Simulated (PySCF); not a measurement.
Al(F)2(OH)(SH2) (AlF2H3OS), SMILES S.[OH][Al]([F])[F] (of its parts, which are bonded in the computed structure), neutral, multiplicity 1.

Geometry optimised at PBE-D3(BJ)/def2-SVP. The structure was generated by enumeration; whether it is a known compound was not checked. Other conformers were not sampled.

Calculation: PBE-D3(BJ)/def2-SVP in PySCF.

Frequencies are harmonic and unscaled.

```
mode  ν (cm⁻¹)  IR (km/mol)  moving atoms (share of kinetic energy)
----  --------  -----------  --------------------------------------
1           70          7.2          F 41 %, H 26 %, O 15 %, S 12 %
2          108          5.6          F 45 %, S 19 %, O 18 %, H 11 %
3          129         73.9                                  H 82 %
4          184         33.2                  H 73 %, F 13 %, S 12 %
5          213         21.7           S 37 %, F 26 %, H 24 %, O 9 %
6          236         23.0         F 41 %, O 33 %, Al 13 %, S 12 %
7          248         58.7         F 48 %, O 27 %, Al 11 %, H 11 %
8          322        154.3                         Al 67 %, F 14 %
9          424         50.3                           H 78 %, S 9 %
10         470          7.1                                  H 88 %
11         625        101.0                  H 49 %, O 35 %, F 16 %
12         673        130.5                  F 43 %, H 34 %, O 15 %
13         884        114.7                 Al 50 %, O 26 %, F 18 %
14         900        111.3                         Al 52 %, F 46 %
15        1137          0.1                                  H 97 %
16        2530         59.7                                  H 97 %
17        2617         13.1                                  H 97 %
18        3817         62.2                                  H 94 %
```
